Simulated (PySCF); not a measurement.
A mixed set of molecules. Method: PySCF, TDDFT CAM-B3LYP/def2-SVPD, vertical, gas phase, core orbitals frozen in the response. Geometries: GFN2-xTB; one conformer of each isolated species. Triplets are in the Tamm–Dancoff approximation.

Question: Rank by computed S1–T1 gap, lowest first.
A. `C#C[Si@H]([SiH3])O[SiH3]`
B. `Cc1nn(C)c(C)p1`
C. `O=C1CCC(=O)O1`
D. `O=NOO`
E. `N#C[C@H]1C[Si@H](S[SiH3])C1`
F. `Cc1nnc(C)o1`
G. `N=P1(C=CC=C1)NC`

Answer: E (0.28 eV), C (0.52 eV), A (0.80 eV), G (0.92 eV), D (1.08 eV), F (1.38 eV), B (1.75 eV).

```csv
SMILES,S1−T1 (eV),S1 (eV),T1 (eV),S1 mainly,T1 mainly,f(S1)
N#C[C@H]1C[Si@H](S[SiH3])C1,0.28,5.99,5.71,H→L (91%),H→L (71%),0.021
O=C1CCC(=O)O1,0.52,5.53,5.01,H→L (80%),H→L (77%),0.001
C#C[Si@H]([SiH3])O[SiH3],0.80,5.79,4.99,H→L (63%),H-1→L (32%),0.006
CNP1(=N)C=CC=C1,0.92,3.46,2.54,H→L (98%),H-1→L (51%),0.000
O=NOO,1.08,3.98,2.90,H→L (99%),H→L (99%),0.002
Cc1nnc(C)o1,1.38,5.99,4.61,H-1→L (97%),H→L (92%),0.000
Cc1nn(C)c(C)p1,1.75,5.49,3.74,H→L (91%),H→L (91%),0.147
```

H and L stand for HOMO and LUMO. For `C#C[Si@H]([SiH3])O[SiH3]`, `CNP1(=N)C=CC=C1` and `Cc1nnc(C)o1` the leading configurations of S1 and T1 differ. Singlets come from full response and triplets from the Tamm–Dancoff approximation.

Cost: 7 timed runs behind this (TDDFT CAM-B3LYP/def2-SVPD; inputs of 5 to 17 atoms) needed 4.8 s to 2.3 min of wall time each (median 42 s), on one thread of Arm Neoverse N1 or Intel Xeon 6975P-C (where recorded). Some hosts were shared, so the times are rough.
